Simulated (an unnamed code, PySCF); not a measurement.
System: PbO (charge 0, singlet). 
Structure (B3LYP-D3(BJ)/def2-TZVP (unnamed code) minimum search):
SMILES: [Pb]=[O]
```xyz
2

Pb     0.0000     0.0000    -0.1708
O      0.0000     0.0000     1.7508
```
Charge 0, spin multiplicity 1.

Quantity: vertical electron affinity (to the doublet state of charge -1; a negative value means that the extra electron is unbound and the number depends on the basis; each state is the SCF solution reached for its spin; for the doublet the Hartree-Fock reference is unstable and T1 is 0.037; for the singlet the Hartree-Fock reference is unstable and T1 is 0.044), in eV. Conventions: valence correlation only, UHF/UKS for unpaired electrons, spin-orbit terms neglected. Frozen are the shells of the preceding noble gas and the d and f shells that filled before the atom's block. Past Kr the def2 sets carry scalar-relativistic core potentials. Only the aug- sets hold the full diffuse shells that anions need, so the other rows hang on the basis. 

```csv
level,program,vertical electron affinity (eV)
RI-HF/def2-QZVPPD,unnamed code,0.65
SVWN5/def2-TZVPD,unnamed code,0.54
PBE/def2-TZVPD,unnamed code,0.40
r2SCAN/def2-TZVPD,unnamed code,0.52
B3LYP/def2-TZVPD,unnamed code,0.52
PBE0/def2-TZVPD,unnamed code,0.50
BHLYP/def2-TZVPD,unnamed code,0.52
M06-2X/def2-TZVPD,PySCF,0.52
CAM-B3LYP/def2-TZVPD,unnamed code,0.57
wB97M-V/def2-TZVPD,unnamed code,0.48
wB97X-V/def2-TZVPD,unnamed code,0.43
wB97X/def2-TZVPD,unnamed code,0.44
B2PLYP/def2-TZVPD,unnamed code,0.28
CCSD/def2-SVPD,unnamed code,0.17
CCSD/def2-TZVPPD,unnamed code,0.34
CCSD/def2-QZVPPD,unnamed code,0.40
CCSD(T)/def2-SVPD,unnamed code,0.08
CCSD(T)/def2-TZVPPD,unnamed code,0.27
```
